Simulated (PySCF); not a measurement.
# Ionisation energy of Fm⁵⁴⁺ by level of theory

Fm⁵⁴⁺ [Kr] 4d10 → Fm⁵⁵⁺ [Kr] 4d9 [4d3/2^4 4d5/2^5, M_J = 5/2], as a difference of total energies. Computed with PySCF 2.14 in an uncontracted even-tempered set (16 s from 8.6 bohr⁻², ratio 2.8; 14 p from 11 bohr⁻², ratio 2.8; 9 d from 11 bohr⁻², ratio 2.8; 3 f from 49 bohr⁻², ratio 3), with the two-component X2C-1e Hamiltonian. Correlated levels: [Ar] 3d10 frozen; the 88 highest virtual spinors dropped. "Screened" scales the spin-orbit matrix elements by Boettger's factors to mimic the two-electron term; Breit and QED terms are absent.

```json
{"method": "GHF (spin-free)", "ionisation energy (eV)": "3438.2"}
{"method": "GMP2 (spin-free)", "ionisation energy (eV)": "3438.7"}
{"method": "GHF (screened spin-orbit)", "ionisation energy (eV)": "3401.7"}
{"method": "GMP2 (screened spin-orbit)", "ionisation energy (eV)": "3402.1"}
```

Breit and QED terms and the two-electron picture change are absent.

The spin-free rows lack the spin-orbit shift.

For comparison: 3403 ± 5 eV (theoretical estimate listed by NIST; NIST Atomic Spectra Database, ionization energies).
